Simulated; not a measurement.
Results of a calculation; reference values are marked as such.
Np IV, 90 electrons, occupied as [Rn] 5f3 7s1 (not the ground configuration). Level of theory: Dirac Kohn-Sham, PBE, spin-unpolarised, spherical densities, finite nucleus; open shells are shared between the two j in proportion to 2j + 1; Fermi nuclear charge, rms radius 5.7436 fm (a radial shooting solver on a logarithmic mesh with Libxc functionals).

Spin-orbit splittings of the eigenvalues, e(l+1/2) - e(l-1/2), with zeta = 2 splitting/(2l+1) and mean radii in bohr:

shell  occ.  splitting (eV)  zeta (eV)  <r> j=l-1/2  <r> j=l+1/2
2p        6            4039       2692      0.04494      0.05531
3p        6           933.1      622.1       0.1359       0.1546
3d       10           188.3      75.30       0.1332       0.1387
4p        6           244.6      163.1       0.3126       0.3493
4d       10           44.86      17.94       0.3456       0.3566
4f       14           11.80      3.372       0.3448       0.3502
5p        6           58.77      39.18       0.6786       0.7571
5d       10           8.797      3.519       0.8437       0.8711
5f        3           1.091     0.3117        1.275        1.303
6p        6           10.49      6.991        1.562        1.767

The run behind this took 0.29 s on one thread (processor not recorded).
